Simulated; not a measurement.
All-electron atom: the dubnium ion Db9+ in [Rn] 5f10. Method: Dirac Kohn-Sham, LB94 model potential, spin-unpolarised, spherical densities, finite nucleus; open shells fill j = l - 1/2 first; Fermi nuclear charge, rms radius 5.96 fm (estimated from 0.836 A^(1/3) + 0.57 fm); computed with a radial shooting solver on a logarithmic mesh with Libxc functionals.

Radial electron density D(r) = 4 pi r^2 rho(r):

| r (bohr) | D(r) (e/bohr) |
|---|---|
| 0.001499 | 75.18 |
| 0.001999 | 98.41 |
| 0.002666 | 124.2 |
| 0.003556 | 149.6 |
| 0.004743 | 169.7 |
| 0.006326 | 179.1 |
| 0.00837 | 174.9 |
| 0.01116 | 161.5 |
| 0.01489 | 153.0 |
| 0.01986 | 165.5 |
| 0.02649 | 195.3 |
| 0.03533 | 209.9 |
| 0.04674 | 189.5 |
| 0.06234 | 172.8 |
| 0.08315 | 199.8 |
| 0.1109 | 202.6 |
| 0.1479 | 150.7 |
| 0.1973 | 149.0 |
| 0.2631 | 152.8 |
| 0.3482 | 91.41 |
| 0.4643 | 60.85 |
| 0.6193 | 55.76 |
| 0.826 | 35.83 |
| 1.102 | 19.36 |
| 1.469 | 7.512 |
| 1.944 | 1.429 |
| 2.593 | 0.08443 |
| 3.459 | 0.001086 |

D(r) has 4 maxima, at r = 0.00664, 0.0342, 0.0976, 0.235 bohr, and minima at 0.0149, 0.0604, 0.171 bohr, inside which lie 2.18, 10.71, 30.44 electrons.

Run time: the calculation behind this took 0.24 s of wall time on one thread (processor not recorded).
